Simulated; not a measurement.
Q: Calculated with a radial shooting solver on a logarithmic mesh with Libxc functionals: scalar-relativistic Kohn-Sham, LDA (Slater exchange, Perdew-Wang correlation), spin-polarised, spherical densities, finite nucleus; open shells are filled with parallel spins first (spin-orbit coupling, left out, can overturn this in heavy ions); Fermi nuclear charge, rms radius of each element as measured or else 0.836 A^(1/3) + 0.57 fm. Response by self-consistent Sternheimer equations with the Hartree and adiabatic LDA kernel, the relativistic mass of each level held fixed and spin-orbit coupling left out. For heavy and open-shell atoms this level of theory can miss by tens of per cent. Rank Nd, N, In+, Xe, Ge3+, Lu3+, Hs+ (NIST ground configurations) by static dipole polarisability, largest first.

A: Nd 188.8, Xe 28.73, Hs+ 27.98, In+ 22.77, N 8.191, Ge3+ 5.645, Lu3+ 4.515 bohr^3.

Cost: 7 timed runs behind this took 0.46 to 7.8 s of wall time each (median 2.7 s), on one thread (processor not recorded).
